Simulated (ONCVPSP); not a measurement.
# What one change does to a pseudopotential (neptunium, ONCV)

ONCVPSP 4.0.1 input, shortened (lines: element, Z, core and valence counts, functional; n l f; lmax; l rc ep ncon nbas qcut; lloc lpopt rc5 dvloc0; l nproj debl; icmod fcfact rcfact), LDA (Perdew-Zunger), scalar-relativistic:

```
  Np 93.00   13    5        3      upf
    1    0    2.00
    2    0    2.00
    2    1    6.00
    3    0    2.00
    3    1    6.00
    3    2   10.00
    4    0    2.00
    4    1    6.00
    4    2   10.00
    4    3   14.00
    5    0    2.00
    5    1    6.00
    5    2   10.00
    5    3    4.00
    6    0    2.00
    6    1    6.00
    6    2    1.00
    7    0    2.00
    3
    0    2.20    0.00    4    7    6.50
    1    2.30    0.00    4    7    5.30
    2    4.00    0.00    3    8    3.60
    3    1.30    0.00    4    7    9.40
    4    5    0.95    0.00
    0    2    2.00
    1    3    3.70
    2    2    0.90
    3    1    2.20
    3    3.50    1.55
```

Change: d: qcut 3.4.

Cutoffs: the cutoffs (Ha) at which the residual kinetic energy of the hardest occupied pseudo-wave falls to 1 and 0.1 mHa per electron; they do not see the model core or the augmentation charge, which bear on the density cutoff. Errors are all-electron minus pseudo energies relative to the spin-unpolarised reference configuration.

Task: How do hardness, ghosts and transferability respond?

Result: The potential gets neither clearly harder nor softer (68 Ha and 116 Ha → 68 Ha and 116 Ha); both files keep a bound ghost (d, p, s); of the 3 tests that both files solve, the error grows in 0 and shrinks in 1 by more than 15 % and 0.3 meV (median size 4.7 → 5.0 meV).

| quantity | base | changed |
| --- | --- | --- |
| cutoff, loose | 68 Ha | 68 Ha |
| cutoff, tight | 116 Ha | 116 Ha |
| loose cutoff by channel | s 13 Ha, p 10 Ha, d 4.1 Ha, f 68 Ha | s 13 Ha, p 10 Ha, d 3.9 Ha, f 68 Ha |
| bound ghosts | s, p, d | s, p, d |
| GHOST(+) flags under 300 eV | s at 138.1 eV | s at 138.1 eV |
| tests with a reliable result | 3 of 4 | 3 of 4 |
| error for 5f4 6s2 6p6 6d1 7s1, meV [ΔE 7.05 eV] | -4.7 | -5.0 |
| error for 5f4 6s2 6p6 6d1 7s0, meV [ΔE 19.61 eV] | -16 | -17 |
| error for 5f4 6s2 6p6 6d2 7s1, meV [ΔE 2.14 eV] | -1.6 | +0.3 |
| s: phases at 2.24 bohr within 0.05 rad from the reference energy up to (Ha; the scan ends near 5) | 4.5 | 4.5 |
| p: phases at 2.33 bohr within 0.05 rad from the reference energy up to (Ha; the scan ends near 5) | to the end of the scan | to the end of the scan |
| d: phases at 4.07 bohr within 0.05 rad from the reference energy up to (Ha; the scan ends near 5) | 2.2 | 2.1 |
| f: phases at 1.32 bohr within 0.05 rad from the reference energy up to (Ha; the scan ends near 5) | to the end of the scan | to the end of the scan |
| rms error of d²Exc/dni dnj with the model core, mHa | 1.31 | 1.32 |

 A true bound ghost makes a file unfit for plane-wave use even where its test errors are small: the radial tests pick states by their node count and pass the ghost by.

The phases are scanned on a grid, which can step over a narrow ghost, so a range of agreement may be shorter than given.

Cost: two timed runs behind this needed 4 s of wall time each, on one thread (processor not recorded).
